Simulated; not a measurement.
The numbers below are computed, except where a source is named.
Rn II, 85 electrons, occupied as [Xe] 4f13.5 5d10 6s2 6p5.5 (fractional occupations, a model configuration). Code: a radial shooting solver on a logarithmic mesh with Libxc functionals. Model: scalar-relativistic Kohn-Sham, PBEsol, spin-polarised, spherical densities, point nucleus; open shells are filled with parallel spins first (spin-orbit coupling, left out, can overturn this in heavy ions). Some entries of the table are withheld. Estimate them.

orbital,occ.,eigenvalue (hartree),<r> (bohr)
1s up,1,-3625.002,0.01503
1s down,1,-3625.002,0.01503
2s up,1,-660.7808,0.06323
2s down,1,-660.7797,0.06323
2p up,3,-560.2491,0.05801
2p down,3,-560.2480,0.05801
3s up,1,-162.7199,0.1632
3s down,1,-162.7018,0.1631
3p up,3,-134.3084,0.1660
3p down,3,-134.2897,0.1660
3d up,5,-107.1389,0.1506
3d down,5,-107.1243,0.1506
4s up,1,-39.37050,0.3562
4s down,1,-39.34247,0.3562
4p up,3,-30.05423,0.3811
4p down,3,-30.02765,0.3811
4d up,5,-19.84794,0.3977
4d down,5,-19.82206,0.3978
4f up,7,-8.73706,0.4043
4f down,6.5,-8.70962,0.4045
5s up,1,-7.97289,0.7636
5s down,1,-7.96340,0.7640
5p up,3,-5.22216,0.8631
5p down,3,-5.21515,0.8634
5d up,5,(1),1.058
5d down,5,(2),1.058
6s up,1,-1.18493,1.806
6s down,1,-1.17352,1.805
6p up,3,-0.61883,2.291
6p down,2.5,-0.60672,2.296

Answer. 
(1) 5d up eigenvalue (hartree): -2.17896
(2) 5d down eigenvalue (hartree): -2.17321

Run time: the calculation behind this took 0.56 s (wall time) on one thread (processor not recorded).
